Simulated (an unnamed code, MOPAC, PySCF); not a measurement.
Constitutional and geometric isomers with formula C3H6Si. Gas-phase values, no solvent. One relaxed conformer stands for each flexible species; it need not be the lowest. Strings in code marks are SMILES.

Quantity: vertical ionisation energy (energy after one electron is removed minus that of the parent at the parent's geometry), in eV. The restricted reference of `C=C[SiH]=C`, `C1=[SiH]CC1`, `[SiH3]C1=CC1`, `[SiH3]C1C=C1` and `[SiH2]=C1CC1` is unstable towards unrestricted orbitals.

Level 1: PBE/6-31G* // PBE-D3(BJ)/def2-TZVP (PySCF)
Level 2: minus the HOMO energy of B3LYP/6-31G* // PBE-D3(BJ)/def2-TZVP (PySCF)
Level 3: minus the HOMO energy of PM7 // PBE-D3(BJ)/def2-TZVP (MOPAC)
Level 4: HF/cc-pVTZ // PBE-D3(BJ)/def2-TZVP (unnamed code)

```tsv
species	level 1	level 2	level 3	level 4
`[SiH2]=C1CC1`	8.04	5.77	8.99	6.68
`[SiH3]C1=CC1`	9.19	6.86	(withheld)	8.34
`C1=[SiH]CC1`	7.84	(withheld)	8.94	6.46
`C1=C[SiH2]C1`	9.51	7.14	10.22	8.45
`C=C[SiH]=C` (C–C–Si–C torsion 2°)	(withheld)	5.71	9.14	(withheld)
`C=[Si]1CC1`	8.23	(withheld)	9.37	(withheld)
`[SiH3]C1C=C1`	(withheld)	6.53	9.84	(withheld)
`CC#C[SiH3]`	9.45	7.15	10.51	8.73
```

Task: What belongs in the gaps?

Result: 
- `[SiH3]C1=CC1`, level 3: 10.02
- `C1=[SiH]CC1`, level 2: 5.52
- `C=C[SiH]=C` (C–C–Si–C torsion 2°), level 1: 7.96
- `C=C[SiH]=C` (C–C–Si–C torsion 2°), level 4: 6.52
- `C=[Si]1CC1`, level 2: 5.88
- `C=[Si]1CC1`, level 4: 6.88
- `[SiH3]C1C=C1`, level 1: 8.90
- `[SiH3]C1C=C1`, level 4: 8.13
